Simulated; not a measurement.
Results of a calculation; reference values are marked as such.
Hg3+, configuration [Xe] 4f14 5d8 6d1 (not the ground configuration).

Level of theory: Dirac Kohn-Sham, PBE, spin-unpolarised, spherical densities, point nucleus; open shells fill j = l - 1/2 first (a radial shooting solver on a logarithmic mesh with Libxc functionals).

Energy parts (hartree):
total: -19658.6942
kinetic: 22691.1566
electron-nucleus: -49490.8533
Hartree: 7513.2427
exchange-correlation: -372.2402

Orbitals (lengths in bohr, moments of r in powers of bohr; <r^-3> diverges for s and p1/2; r(90%) holds 90 % of the orbital's charge):
| orbital | occ. | eigenvalue (hartree) | <r^2> | r(90%) | <r^-3> | <r> |
|---|---|---|---|---|---|---|
| 1s1/2 | 2 | -3053.547 | 0.0003806 | 0.0303 | - | 0.01658 |
| 2s1/2 | 2 | -542.0240 | 0.005736 | 0.109 | - | 0.06923 |
| 2p1/2 | 2 | -520.0060 | 0.004054 | 0.0950 | - | 0.05692 |
| 2p3/2 | 4 | -448.4150 | 0.005240 | 0.107 | 21440 | 0.06560 |
| 3s1/2 | 2 | -129.8084 | 0.03723 | 0.265 | - | 0.1801 |
| 3p1/2 | 2 | -119.9144 | 0.03392 | 0.257 | - | 0.1704 |
| 3p3/2 | 4 | -104.0561 | 0.04031 | 0.279 | 5010 | 0.1863 |
| 3d3/2 | 4 | -87.72033 | 0.03086 | 0.252 | 876.4 | 0.1621 |
| 3d5/2 | 6 | -84.32328 | 0.03260 | 0.258 | 723.1 | 0.1670 |
| 4s1/2 | 2 | -29.76551 | 0.1799 | 0.573 | - | 0.3990 |
| 4p1/2 | 2 | -25.52681 | 0.1832 | 0.583 | - | 0.4011 |
| 4p3/2 | 4 | -21.69734 | 0.2154 | 0.631 | 1214 | 0.4353 |
| 4d3/2 | 4 | -14.78184 | 0.2263 | 0.660 | 191.2 | 0.4424 |
| 4d5/2 | 6 | -14.06798 | 0.2376 | 0.676 | 154.1 | 0.4535 |
| 4f5/2 | 6 | -5.16902 | 0.2765 | 0.766 | 32.73 | 0.4788 |
| 4f7/2 | 8 | -5.01477 | 0.2842 | 0.776 | 31.06 | 0.4854 |
| 5s1/2 | 2 | -5.88293 | 0.9048 | 1.28 | - | 0.8985 |
| 5p1/2 | 2 | -4.47724 | 1.048 | 1.39 | - | 0.9642 |
| 5p3/2 | 4 | -3.79205 | 1.253 | 1.52 | 214.2 | 1.054 |
| 5d3/2 | 4 | -1.85608 | 2.017 | 1.98 | 22.17 | 1.324 |
| 5d5/2 | 4 | -1.77523 | 2.140 | 2.04 | 17.53 | 1.364 |
| 6s1/2 | 0 | -1.41031 | 5.188 | 3.08 | - | 2.155 |
| 6p1/2 | 0 | -1.07943 | 6.904 | 3.57 | - | 2.483 |
| 6p3/2 | 0 | -0.98403 | 8.123 | 3.87 | 30.18 | 2.696 |
| 6d3/2 | 1 | -0.59910 | 15.50 | 5.33 | 2.727 | 3.725 |
| 6d5/2 | 0 | -0.58897 | 16.05 | 5.42 | 2.246 | 3.791 |

The highest occupied level is 6d3/2 at -16.302 eV. The configuration is held as typed, so some empty levels lie below it. Summed over all electrons, <r^2> = 49.56 bohr^2, which gives a Langevin (diamagnetic) susceptibility term of -39.2 x 10^-6 cm^3/mol. The density falls to 0.001 e/bohr^3 at r = 4.44 bohr.

The run behind this needed 0.17 s of wall time on one thread (processor not recorded).
